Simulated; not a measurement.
Reactions of C2H9AlGe (`[CH3][GeH2][CH2][AlH2]`).

Computed with an electronic-structure code on PBE0-D4/def2-TZVP structures; ΔE is electronic, products minus reactants. CCSD(T)/CBS adds triple-zeta CCSD(T) − MP2 to the extrapolated MP2 energy (def2 sets, frozen cores). This one scheme is used for every species. Double bonds are as drawn, so ΔE can hold a change between cis and trans. Functionals use def2-TZVPP. Elements past krypton have def2 core potentials. For Br, Ga, Ge, I outer-core shells are correlated without core-valence functions, which leaves a few kJ/mol of doubt a bond. Scalar relativity is left out up to krypton. Each species was taken in one conformer, which may not be the lowest. Close contacts that the SMILES don't draw, and that count in the energies: S···Al 2.50 Å in `[AlH2][O]CS[SiH3]`; Al···F 2.01 Å in `FC[SiH2][NH][AlH2]`.

```tsv
reaction	PBE-D4 (kcal/mol)
`[CH3][GeH2][CH2][AlH2]` + `CB(O)Br` → `COB(C)Br` + `[AlH2][CH2][GeH3]`	20.4
`[CH3][GeH2][CH2][AlH2]` + HCl → `[CH3][GeH2][Cl]` + `[CH3][AlH2]`	-18.6
`[CH3][GeH2][CH2][AlH2]` + `BO` → `BO[CH2][AlH2]` + `[CH3][GeH3]`	25.5
`[CH3][GeH2][CH2][AlH2]` + `[GaH3]` → `[AlH2][CH2][GaH2]` + `[CH3][GeH3]`	-4.1
`[CH3][GeH2][CH2][AlH2]` + HI → `[AlH2][I]` + `[CH3][GeH2][CH3]`	-33.6
`[CH3][GeH2][CH2][AlH2]` + `C/C=C/S` → `C/C=C\[S][AlH2]` + `[CH3][GeH2][CH3]`	-25.3
`[CH3][GeH2][CH2][AlH2]` + `OCS[SiH3]` → `[AlH2][O]CS[SiH3]` + `[CH3][GeH2][CH3]`	-35.2
`[CH3][GeH2][CH2][AlH2]` + CH₄ → `C[CH2][GeH2][CH3]` + `[AlH3]`	18.3
`[CH3][GeH2][CH2][AlH2]` + `N[SiH2]CF` → `FC[SiH2][NH][AlH2]` + `[CH3][GeH2][CH3]`	-25.5
`[CH3][GeH2][CH2][AlH2]` + `C[SiH2]O` → `C[SiH2][O][GeH2][CH3]` + `[CH3][AlH2]`	-9.0
```

(1) Give the CCSD(T)/CBS values in the same order. (Estimate.)

Largest T1 diagnostic: 0.014, for `BO[CH2][AlH2]`.

Results:

(1) The calculation gave: 20.2, -18.9, 27.1, -5.4, -36.3, -26.0, -36.4, 16.7, -29.8, -11.2 kcal/mol.

Wall times of runs on species here (2 to 15 atoms): PBE-D4/def2-TZVPP single point (26 runs), 0.25 to 8 s each on 2 to 4 threads, plus one NVIDIA H100 GPU for one of the runs; PBE0-D4/def2-TZVP vibrational analysis (21 runs), 1.5 s to 5.1 min each on 2 to 4 threads. They ran on various AMD EPYC, Arm Neoverse and Intel Xeon processors (where recorded). Some hosts and some GPUs were shared, and the program was a development build.
